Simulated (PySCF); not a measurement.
NICS in one family of compounds.

NICS = −σ at a ghost point: NICS(0) at the centroid of the ring atoms, NICS(1) 1 Å to either side along the normal of their mean plane, zz for the tensor component along that normal. Level: GIAO PBE0/pcSseg-1 (PySCF, non-relativistic, gas phase) on the GFN2-xTB geometries, one conformer each. Atom numbers follow the mapped SMILES.

Question: Order these rings by mean NICS(1)zz, lowest (most negative) first (ppm).
A. ring C2–C3–N4–N5–N6 in `[F:1][c:2]1[cH:3][n:4][n:5][nH:6]1`
B. ring C4–C5–N6–N7–N8 in `[CH3:1][CH:2]([CH3:3])[c:4]1[cH:5][n:6][n:7][nH:8]1`
C. ring C3–C4–N5–N6–N7 in `[CH2:1]=[CH:2][c:3]1[cH:4][n:5][n:6][nH:7]1`
D. ring C1–C2–N3–N4–N5 in `[cH:1]1[cH:2][nH:3][n:4][n:5]1`

Answer: D (-36.5), B (-33.3), C (-32.2), A (-30.0).

```
         SMILES                                                 ring  NICS(0)  NICS(1)  NICS(1)zz  HOMA  rms pucker (Å)  ring atoms with four or more neighbours
     c1c[nH]nn1  5-membered ring with 3 N; formal bonds all aromatic    -14.5    -13.9      -36.5  0.94            0.00                                        0
CC(C)c1cnn[nH]1  5-membered ring with 3 N; formal bonds all aromatic    -13.1    -13.1      -33.3  0.94            0.00                                        0
  C=Cc1cnn[nH]1  5-membered ring with 3 N; formal bonds all aromatic    -12.3    -12.7      -32.2  0.95            0.00                                        0
    Fc1cnn[nH]1  5-membered ring with 3 N; formal bonds all aromatic    -12.8    -11.9      -30.0  0.92            0.00                                        0
```

NICS(0) gives another order. The isotropic NICS(1) gives the same order. HOMA uses Krygowski's 1993 parameters. NICS(1) and NICS(1)zz are means over the two faces.

Time and hardware: 4 timed runs behind this (PBE0/pcSseg-1 NMR shielding; inputs of 8 to 17 atoms) took 6.2 to 47 s of wall time each, on one thread of AMD EPYC 7571 or Intel Xeon 6975P-C (where recorded). Some machines were shared with other jobs.
